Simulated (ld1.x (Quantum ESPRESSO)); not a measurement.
**Building the PAW potential for Ni (LDA (PZ), scalar-relativistic).**

ld1.x (Quantum ESPRESSO) 7.5 input, shortened:

```
&input
   title='Ni', zed=28., rel=1, dft='PZ', iswitch=3,
   config='[Ar] 3d8 4s2 4p0'
 /
 &inputp
   pseudotype=3, lpaw=.true., tm=.true., lloc=-1, rcloc=1.50,
   nlcc=.true., new_core_ps=.true., rcore=0.92,
   which_augfun='GAUSS', rmatch_augfun=0.95
 /
6
3S  1  0   2.00   0.00  1.35  1.60  0.0
4S  2  0   2.00   0.00  1.35  1.60  0.0
3P  2  1   6.00   0.00  1.10  1.20  0.0
4P  3  1   0.00   0.00  1.10  1.20  0.0
3D  3  2   8.00   0.00  1.30  1.45  0.0
3D  3  2   0.00   1.60  1.30  1.45  0.0
 &test
   configts(1)='3s2 3p6 3d8 4s2 4p0'
 /
```

All-electron outer shells of the reference configuration (LDA (PZ), scalar-relativistic, ld1.x):

```
shell  level (eV)  outermost node (bohr)  outermost maximum (bohr)
   2s     -979.84                   0.07                      0.21
   2p     -844.17                      –                      0.16
   3s     -110.50                   0.30                      0.64
   3p      -71.26                   0.27                      0.65
   3d       -9.14                      –                      0.63
   4s       -5.87                   0.92                      2.21
   4p       -1.34                   1.00                      3.14
```

Results:

- Configuration tests: test run stopped at test 6 of 9 (negative rho), 1 before it not solved; not counted: 3s2 3p6 3d7 4s0 4p0 (solver errors, printed error -2859 eV)
- Lowest eigenvalue of the overlap operator: -0.84 (s channel); it is negative, so in a basis up to 400 Ry S is not positive definite and the file is unfit for use

The ghost test of this file was not conclusive. Its overlap operator is not positive definite in a basis up to 400 Ry (lowest eigenvalue s -0.84), so the file is unfit for use: the generalised eigenproblem breaks down once the basis is large enough, and its test numbers describe a broken file.

Generation and tests took about 3.4 s on one core of a shared server CPU.
